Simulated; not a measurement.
Geometry optimisation, RKS BHLYP/6-31G.

input.yaml

```yaml
crystal:
  periodic: [false, false, false]
  atoms:
    - { symbol: C, position_ang: [0.6936, -2.3473, -0.7465] }
    - { symbol: Si, position_ang: [0.6119, -0.5472, -0.1941] }
    - { symbol: C, position_ang: [0.15927, -0.36754, 1.59472] }
    - { symbol: S, position_ang: [2.44158, 0.40239, -0.48286] }
    - { symbol: C, position_ang: [2.1117, 2.14293, -0.36422] }
    - { symbol: S, position_ang: [3.61581, 3.1599, -0.52029] }
    - { symbol: H, position_ang: [-0.0346, -2.4688, -1.5732] }
    - { symbol: H, position_ang: [0.4218, -2.9698, 0.0479] }
    - { symbol: H, position_ang: [1.6444, -2.5652, -1.0754] }
    - { symbol: H, position_ang: [-0.36953, 0.18513, -1.0715] }
    - { symbol: H, position_ang: [0.86527, -0.82774, 2.22659] }
    - { symbol: H, position_ang: [-0.86664, -0.81317, 1.76216] }
    - { symbol: H, position_ang: [0.09847, 0.70627, 1.89976] }
    - { symbol: H, position_ang: [1.66616, 2.41014, 0.57798] }
    - { symbol: H, position_ang: [1.42984, 2.42726, -1.1924] }
    - { symbol: H, position_ang: [4.08771, 2.52225, -1.58754] }
basis:
  gaussian: { orbitals: "6-31G" }
hamiltonian:
  xc: { name: BHLYP }
relax:
  f_tol: 0.015
  max_steps: 40
```

Run as:

```bash
$ dft run input.yaml --threads 1 --pin off --max-ram 2048MiB --backend cpu --events-out ev --progress --plain --runs-dir out
```

Problem. Where does it end, and by what steps?

Solution. It converged. The force dipped under the threshold on the way, but the program's further checks kept it going. Limits of this set-up: no polarisation functions. After 18 steps the energy has fallen by 0.692 eV; H7 moved furthest, 1.00 Å.

```
step  energy less start (eV)  largest force component (eV/Å)  accepted
   0                  0.0000                           3.311       yes
   1                 -0.5566                           0.967       yes
   2                 -0.6149                           0.497       yes
   3                 -0.6376                           0.167       yes
   4                 -0.6471                           0.092       yes
   5                 -0.6138                           0.947        no
   6                 -0.6536                           0.061       yes
   7                 -0.6579                           0.216       yes
   8                 -0.6616                           0.336       yes
   9                 -0.6803                           0.018       yes
  10                 -0.6294                           1.262        no
  11                 -0.6851                           0.019       yes
  12                 -0.6873                           0.178       yes
  13                 -0.6896                           0.105       yes
  14                 -0.6911                           0.009       yes
  15                 -0.6916                           0.029       yes
  16                 -0.6918                           0.051       yes
  17                 -0.6919                           0.030       yes
  18                 -0.6920                           0.004       yes
```

```xyz
16
Properties=species:S:1:pos:R:3
C 0.673 -2.355 -0.749
Si 0.555 -0.549 -0.187
C 0.080 -0.393 1.644
S 2.584 0.342 -0.562
C 2.239 2.168 -0.284
S 3.663 3.239 -0.832
H 0.942 -2.419 -1.799
H -0.283 -2.853 -0.608
H 1.423 -2.889 -0.172
H -0.418 0.219 -1.025
H 0.802 -0.910 2.269
H -0.900 -0.832 1.815
H 0.042 0.646 1.959
H 2.125 2.369 0.771
H 1.343 2.457 -0.815
H 3.707 2.809 -2.125
```

The run took 4.2 min on 1 thread of Arm Neoverse N1, on a shared host, peak memory 0.23 GiB.
